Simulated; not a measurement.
Values are calculated unless marked as measured or tabulated.
Q: The mean radii <r> (bohr) of the occupied orbitals of an atom or ion are listed with their occupations. Level of theory: scalar-relativistic Kohn-Sham, LDA (Slater exchange, Perdew-Wang correlation), spin-polarised, spherical densities, finite nucleus; Fermi nuclear charge, rms radius of each element as measured or else 0.836 A^(1/3) + 0.57 fm (a radial shooting solver on a logarithmic mesh with Libxc functionals).

| orbital | occ. | <r> |
|---|---|---|
| 1s down | 1 | 0.01052 |
| 1s up | 1 | 0.01052 |
| 2s up | 1 | 0.04411 |
| 2s down | 1 | 0.04411 |
| 2p up | 3 | 0.04359 |
| 2p down | 3 | 0.04359 |
| 3s up | 1 | 0.1147 |
| 3s down | 1 | 0.1147 |
| 3p up | 3 | 0.1232 |
| 3p down | 3 | 0.1232 |
| 3d up | 5 | 0.1133 |
| 3d down | 5 | 0.1133 |
| 4s up | 1 | 0.2451 |
| 4s down | 1 | 0.2451 |
| 4p up | 3 | 0.2722 |
| 4p down | 3 | 0.2721 |
| 4d up | 5 | 0.2809 |
| 4d down | 5 | 0.2809 |
| 4f up | 7 | 0.2680 |
| 4f down | 7 | 0.2680 |
| 5s up | 1 | 0.4871 |
| 5s down | 1 | 0.4871 |
| 5p up | 3 | 0.5599 |
| 5p down | 3 | 0.5599 |
| 5d up | 5 | 0.6369 |
| 5d down | 5 | 0.6365 |
| 6s up | 1 | 1.024 |
| 6s down | 1 | 1.019 |
| 6p up | 3 | 1.277 |
| 6p down | 3 | 1.268 |
| 5f up | 7 | 0.8008 |
| 5f down | 7 | 0.7959 |
| 6d up | 4 | 1.753 |

Name the element and its charge. Open shells, if any, are filled with parallel spins first.

A: Z = 108, hassium, charge +4: Hs4+ in [Rn] 5f14 6d4. The 1s radius gives Z: for a bare nucleus <r> = (2 gamma + 1)/(2Z) with gamma = sqrt(1 - (Z/c)^2), 0.01033 bohr for Z = 108, and screening makes it slightly larger (0.01052 here). The occupations add up to 104, and the charge is Z minus that.

Timing: the run behind this took 0.38 s of wall time on one thread (processor not recorded).
